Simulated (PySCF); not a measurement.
Compound: C₅H₇N₂O (doublet state).
Geometry (GFN2-xTB, Å), atoms numbered from 1 in this order:
```
atom  x, y, z in Å
C1    -2.0301   -0.5584   -0.4492
C2    -1.2995   -0.1375    0.7543
C3    -1.3578    1.2859    0.9690
N4    -1.3810    2.4222    1.1011
C5     0.1965   -0.5688    0.5284
O6     0.6235   -1.5918    1.0015
N7     0.8686    0.2600   -0.2833
C8     2.2467    0.0343   -0.6517
H9    -1.9726    0.0259   -1.3474
H10   -2.4811   -1.5288   -0.4884
H11   -1.6459   -0.6667    1.6471
H12    0.4437    1.1264   -0.5778
H13    2.3510    0.0409   -1.7374
H14    2.8921    0.8034   -0.2234
H15    2.5415   -0.9392   -0.2646
```

The hyperfine couplings belong to this conformer and change with its torsions.

Identity: `[CH2][C@H](C#N)C(=O)NC` [radical].

Computed, not measured: PySCF 2.14.0, UKS B3LYP, pcH-1 on C H N O, non-relativistic, mean-field spin-orbit, GIAO. Geometry: GFN2-xTB, one conformer, isolated molecule. Couplings are sensitive to structure, and on GFN2-xTB geometries they can be far from those on DFT ones. No stability test was run, so a lower SCF solution isn't excluded.

Task: The isotropic 13C couplings are +95.3, +78.3, +38.6, -31.2 MHz. Assign them to C1; C2; C3; C5.

Result: 
```csv
site,a_iso (MHz),ρ(0) (bohr⁻³),position,distance from C1 (Å),spin population,largest |T| (MHz)
C1,+95.3,+0.0848,largest spin population,0.00,+1.05,161.6
C2,-31.2,-0.0278,1 bond from C1,1.47,-0.07,2.8
C3,+38.6,+0.0343,2 bonds from C1,2.42,+0.02,3.6
C5,+78.3,+0.0696,2 bonds from C1,2.43,+0.04,12.8
```

Task: The isotropic 1H couplings, averaged over equivalent nuclei, are -63.0, +20.4, +1.7, -1.7 MHz. Assign them to H9/H10; H11; H12; H13/H14/H15.

Result: 
| site | a_iso (MHz) | ρ(0) (bohr⁻³) | position | distance from C1 (Å) | bound to | spin population there | largest \|T\| (MHz) |
| --- | --- | --- | --- | --- | --- | --- | --- |
| H9/H10 | -63.0 | -0.0141 | α, 1 bond from C1 | 1.07 | C1 | +1.05 | 39.5 |
| H11 | +20.4 | +0.0046 | β, 2 bonds from C1 | 2.13 | C2 | -0.07 | 9.1 |
| H12 | -1.7 | -0.0004 | 4 bonds from C1 | 3.00 | N7 | +0.02 | 3.8 |
| H13/H14/H15 | +1.7 | +0.0004 | 5 bonds from C1 | 4.77 | C8 | 0.00 | 1.8 |

ρ(0) is the spin density at the nucleus and T the dipolar tensor; entries for several nuclei are means. The Mulliken spin populations are largest on C1 (+1.05) and C2 (-0.07). C1 is the only atom above +0.15. The angles at C1 add up to 359.2°, so it is planar; its axial dipolar tensor and the negative couplings of its protons fit spin in a p orbital normal to that plane.

Means are taken over nuclei equivalent by connectivity, which assumes that they swap fast.

Time and hardware: the PySCF run behind this (15 atoms in its input) took 68 s of wall time on one thread of Arm Neoverse V2, with a peak memory of 0.97 GiB. The host was shared with other jobs, which can slow a run.
